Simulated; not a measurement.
`C=C/C=C/C=C/C=C/C=C/C=C` with charge +1. The state is a doublet with charge 1. Geometry r2SCAN-D4/def2-SVP, that of the neutral singlet.

```xyz
26

C    -4.702    0.536    4.868
C    -4.225    0.680    3.612
C    -2.908    0.284    3.189
C    -2.433    0.434    1.916
C    -1.126    0.044    1.490
C    -0.652    0.195    0.213
C     0.652   -0.195   -0.213
C     1.126   -0.043   -1.490
C     2.432   -0.434   -1.916
C     2.908   -0.284   -3.189
C     4.226   -0.680   -3.612
C     4.702   -0.535   -4.868
H    -4.086    0.094    5.659
H    -5.713    0.852    5.137
H    -4.871    1.127    2.844
H    -2.251   -0.165    3.947
H    -3.092    0.884    1.161
H    -0.466   -0.406    2.244
H    -1.313    0.645   -0.541
H     1.313   -0.646    0.540
H     0.466    0.407   -2.244
H     3.091   -0.885   -1.161
H     2.252    0.166   -3.947
H     4.871   -1.129   -2.844
H     5.713   -0.853   -5.137
H     4.087   -0.091   -5.658
```

(1) Estimate the α-spin orbital energies around the gap (eV) with PBE-D4/def2-TZVP, PBE0-D4/def2-TZVP.

## Answers

(1) 
```csv
orbital,PBE-D4/def2-TZVP,PBE0-D4/def2-TZVP
HOMO−5,-12.08,-13.55
HOMO−4,-12.05,-13.52
HOMO−3,-11.78,-13.04
HOMO−2,-10.93,-12.04
HOMO−1,-9.89,-10.81
HOMO,-8.87,-9.69
LUMO,-7.05,-6.45
LUMO+1,-5.57,-4.64
LUMO+2,-4.30,-3.20
LUMO+3,-3.42,-2.27
LUMO+4,-3.07,-2.07
LUMO+5,-3.03,-2.00
β HOMO,-9.64,-10.29
β LUMO,-8.45,-7.87
```

Wall-clock times with 26 atoms in the input: PBE-D4/def2-TZVP single point, 17 s; PBE0-D4/def2-TZVP single point, 63 s. They ran on 4 threads of Arm Neoverse V2. Launch command: `dft run in.yaml --threads 4 --pin off --events-out ev --progress --plain --max-ram 6963MiB`. This isn't a like-for-like benchmark. The hosts were shared, so the times are rough. The program was a development build.
